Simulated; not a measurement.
Reactions of C2H10AlBSi, SMILES `B[CH2][Al]([CH3])[SiH3]`.

Computed with an electronic-structure code on PBE0-D4/def2-TZVP structures; ΔE is electronic, products minus reactants. CBS: MP2 limit from def2 TZ/QZ plus the TZ coupled-cluster correction, frozen cores. This one scheme is used for every species, atoms too. For atomizations the MP2-based limit and the directly extrapolated one differ by several kJ/mol either way, and by 10 to 25 for some Ge, Se and Sn compounds, so smaller differences from it don't rank the levels. DFT in def2-TZVPP. Open shells (•) are unrestricted, without spin–orbit coupling. Spin–orbit coupling would lower the free atoms: a little for Al, B, C, Si. For Br outer-core shells are correlated without core-valence functions, so the limit isn't a true one: a few kJ/mol of doubt a bond, and 10 to 20 or more in all where bonds break to atoms. Scalar relativity is left out up to krypton. One conformer a species, not always the lowest.

```json
{"reaction": "`B[CH2][Al]([CH3])[SiH3]` + `N=CO` → `O/C=N/[SiH3]` + `B[CH2][AlH][CH3]`", "PBE0-D4 (kJ/mol)": "-27", "CCSD/CBS(def2) (kJ/mol)": "-41", "ωB97X-V (kJ/mol)": "-40", "PBE-D4 (kJ/mol)": "-23"}
{"reaction": "`B[CH2][Al]([CH3])[SiH3]` + H₂S → `[CH3][Al]([SiH3])[SH]` + `BC`", "PBE0-D4 (kJ/mol)": "-85", "CCSD/CBS(def2) (kJ/mol)": "-89", "ωB97X-V (kJ/mol)": "-88", "PBE-D4 (kJ/mol)": "-81"}
{"reaction": "`B[CH2][Al]([CH3])[SiH3]` + HCl → `BCCl` + `[CH3][AlH][SiH3]`", "PBE0-D4 (kJ/mol)": "115", "CCSD/CBS(def2) (kJ/mol)": "111", "ωB97X-V (kJ/mol)": "105", "PBE-D4 (kJ/mol)": "116"}
{"reaction": "`B[CH2][Al]([CH3])[SiH3]` + CH₃OH → `[CH3][AlH][SiH3]` + `BCOC`", "PBE0-D4 (kJ/mol)": "127", "CCSD/CBS(def2) (kJ/mol)": "125", "ωB97X-V (kJ/mol)": "115", "PBE-D4 (kJ/mol)": "127"}
{"reaction": "`B[CH2][Al]([CH3])[SiH3]` + `NBF` → `[CH3][Al]([NH2])[SiH3]` + `BCBF`", "PBE0-D4 (kJ/mol)": "57", "CCSD/CBS(def2) (kJ/mol)": "46", "ωB97X-V (kJ/mol)": "47", "PBE-D4 (kJ/mol)": "58"}
{"reaction": "`B[CH2][Al]([CH3])[SiH3]` + `NC(O)(F)F` → `NC(F)(F)O[SiH3]` + `B[CH2][AlH][CH3]`", "PBE0-D4 (kJ/mol)": "-58", "CCSD/CBS(def2) (kJ/mol)": "-79", "ωB97X-V (kJ/mol)": "-78", "PBE-D4 (kJ/mol)": "-52"}
{"reaction": "`B[CH2][Al]([CH3])[SiH3]` → Al• + B• + 2 C• + 10 H• + Si•", "PBE0-D4 (kJ/mol)": "5090", "CCSD/CBS(def2) (kJ/mol)": "5035", "ωB97X-V (kJ/mol)": "5112", "PBE-D4 (kJ/mol)": "5114"}
{"reaction": "`B[CH2][Al]([CH3])[SiH3]` + `C=CS` → `C=CS[SiH3]` + `B[CH2][AlH][CH3]`", "PBE0-D4 (kJ/mol)": "-38", "CCSD/CBS(def2) (kJ/mol)": "-48", "ωB97X-V (kJ/mol)": "-46", "PBE-D4 (kJ/mol)": "-35"}
{"reaction": "`B[CH2][Al]([CH3])[SiH3]` + HBr → `[CH3][Al]([SiH3])[Br]` + `BC`", "PBE0-D4 (kJ/mol)": "-133", "CCSD/CBS(def2) (kJ/mol)": "-142", "ωB97X-V (kJ/mol)": "-139", "PBE-D4 (kJ/mol)": "-125"}
{"reaction": "`B[CH2][Al]([CH3])[SiH3]` + `[AlH2][NH][SiH3]` → `[AlH2][N]([SiH3])[SiH3]` + `B[CH2][AlH][CH3]`", "PBE0-D4 (kJ/mol)": "-32", "CCSD/CBS(def2) (kJ/mol)": "-47", "ωB97X-V (kJ/mol)": "-44", "PBE-D4 (kJ/mol)": "-26"}
```

Problem. Give the CCSD(T)/CBS values in the same order. (Estimate.)

Solution. Computed: -39, -86, 115, 129, 49, -77, 5085, -47, -137, -46 kJ/mol.

Largest T1 diagnostic: 0.018, for Al•.

Wall times of runs on species here (2 to 15 atoms): PBE-D4/def2-TZVPP single point (23 runs), 0.2 to 3.9 s each; PBE0-D4/def2-TZVPP single point (23 runs), 0.2 to 4.1 s each; wB97X-V/def2-TZVPP single point (23 runs), 0.45 to 11 s each; PBE0-D4/def2-TZVP relaxation (23 runs), 0.6 s to 5.1 min each; CCSD(T)/def2-TZVPP single point (23 runs), 0.25 s to 11 min each; PBE0-D4/def2-TZVP vibrational analysis (21 runs), 1.5 s to 3.8 min each. They ran on 2 to 4 threads of various AMD EPYC, Arm Neoverse and Intel Xeon processors (where recorded). Some hosts were shared, so the times are rough. The program was a development build.
